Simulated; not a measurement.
Results of a calculation; reference values are marked as such.
Md II, 100 electrons, occupied as [Rn] 5f13 7s1. Level of theory: Dirac Kohn-Sham, LDA (Slater exchange, Perdew-Wang correlation), spin-unpolarised, spherical densities, point nucleus; open shells are shared between the two j in proportion to 2j + 1; speed of light set to 205.554 atomic units (1.5 times the physical value, a model run) (a radial shooting solver on a logarithmic mesh with Libxc functionals).

Spin-orbit splittings of the eigenvalues, e(l+1/2) - e(l-1/2), with zeta = 2 splitting/(2l+1) and mean radii in bohr:

| shell | occ. | splitting (eV) | zeta (eV) | <r> j=l-1/2 | <r> j=l+1/2 |
|---|---|---|---|---|---|
| 2p | 6 | 2115 | 1410 | 0.04692 | 0.05155 |
| 3p | 6 | 492.9 | 328.6 | 0.1349 | 0.1430 |
| 3d | 10 | ? | ? | 0.1231 | 0.1256 |
| 4p | 6 | 133.7 | 89.10 | 0.3014 | 0.3167 |
| 4d | 10 | 30.21 | 12.08 | 0.3097 | 0.3145 |
| 4f | 14 | 9.015 | 2.576 | 0.2959 | 0.2982 |
| 5p | 6 | 34.84 | 23.23 | 0.6322 | 0.6651 |
| 5d | 10 | 6.636 | 2.654 | 0.7245 | 0.7368 |
| 5f | 13 | 1.059 | 0.3024 | 1.022 | 1.038 |
| 6p | 6 | 4.889 | 3.260 | 1.571 | 1.689 |

Estimate the 3d splitting.

Answer. 120.4 eV (zeta = 48.14 eV).

The run behind this took 0.2 s on one thread (processor not recorded).
